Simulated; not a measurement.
Total energies of GaMe2(k2-BH4) (C2H10BGa) from the program at HF/def2-TZVP, gas phase (1 Eh = 27.2114 eV = 2625.5 kJ/mol). The reference geometry is relaxed at r2SCAN-D4/def2-SVP.

| state | geometry | energy (Eh) |
| --- | --- | --- |
| charge 0 singlet | reference | -2029.51141 |
| charge 1 doublet | reference | -2029.16010 |
| free Ga atom (doublet) | – | -1923.22349 |
| free C atom (triplet) | – | -37.69248 |
| free H atom (doublet) | – | -0.49981 |
| free B atom (doublet) | – | -24.53233 |

Q: Work out the vertical ionisation energy to the doublet.

A: E(charge 1 doublet) − E(charge 0 singlet) = -2029.16010 − (-2029.51141) = 0.35131 Eh = 9.56 eV. For comparison, −ε of the highest occupied level is 11.06 eV at this level, 1.50 eV more.

Q: What is the binding energy per atom against free atoms?

A: Atoms: 1 × (-1923.22349) + 2 × (-37.69248) + 10 × (-0.49981) + 1 × (-24.53233) = -2028.13888 Eh. Binding: -2028.13888 − (-2029.51141) = 1.37253 Eh = 37.35 eV, or 2.67 eV for each of 14 atoms (no zero-point energy, no counterpoise term).

Run times: of two timed runs behind this (inputs of 14 atoms), the shorter took 2.5 s of wall time and the longer 12 s, on 2 threads of AMD EPYC 7R13. Launch command: `dft run in.yaml --threads 2 --pin off --events-out ev --progress --plain --max-ram 32768MiB --backend cpu`. The hosts were shared, and the program was a development build.
